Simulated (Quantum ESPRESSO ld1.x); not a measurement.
Results of a calculation; reference values are marked as such.
Cf III, 96 electrons, occupied as [Rn] 5f10. Code: ld1.x of Quantum ESPRESSO 7.5. Model: Dirac Kohn-Sham, PBEsol, spin-unpolarised, spherical densities, point nucleus; open shells fill j = l - 1/2 first. Some entries of the table are withheld. Estimate them.

orbital  occ.  eigenvalue (eV)  <r^2> (bohr^2)
1s1/2       2          -135425       0.0002171
2s1/2       2         -25927.3        0.003166
2p1/2       2         -25039.5             (1)
2p3/2       4         -19768.8             (2)
3s1/2       2         -6683.12         0.02056
3p1/2       2         -6281.78         0.01836
3p3/2       4         -5047.10         0.02441
3d3/2       4         -4432.27             (3)
3d5/2       6         -4191.74             (4)
4s1/2       2         -1772.81         0.09411
4p1/2       2         -1589.17         0.09318
4p3/2       4         -1257.02          0.1193
4d3/2       4         -971.300          0.1167
4d5/2       6         -911.788          0.1247
4f5/2       6              (5)          0.1142
4f7/2       8              (6)          0.1180
5s1/2       2         -414.106          0.3887
5p1/2       2         -339.573          0.4165
5p3/2       4         -255.022          0.5344
5d3/2       4         -147.129          0.6538
5d5/2       6         -134.603          0.7032
6s1/2       2         -70.2419           1.905
6p1/2       2         -48.4355           2.391
6p3/2       4         -35.4198           3.345
5f5/2       6         -18.8833           1.686
5f7/2       4         -17.2639           1.826
7s1/2       0         -15.2138           12.15
6d3/2       0         -13.5093           7.820
6d5/2       0         -12.7409           8.637
7p1/2       0         -11.0023           17.35
7p3/2       0          -9.4093           22.54
6f5/2       0          -3.9193           58.88
6f7/2       0          -3.8991           59.89

Answer. 
(1) 2p1/2 <r^2> (bohr^2): 0.002151
(2) 2p3/2 <r^2> (bohr^2): 0.003310
(3) 3d3/2 <r^2> (bohr^2): 0.01816
(4) 3d5/2 <r^2> (bohr^2): 0.01975
(5) 4f5/2 eigenvalue (eV): -535.228
(6) 4f7/2 eigenvalue (eV): -518.918

The calculation behind this needed 1.7 s on one thread (processor not recorded).
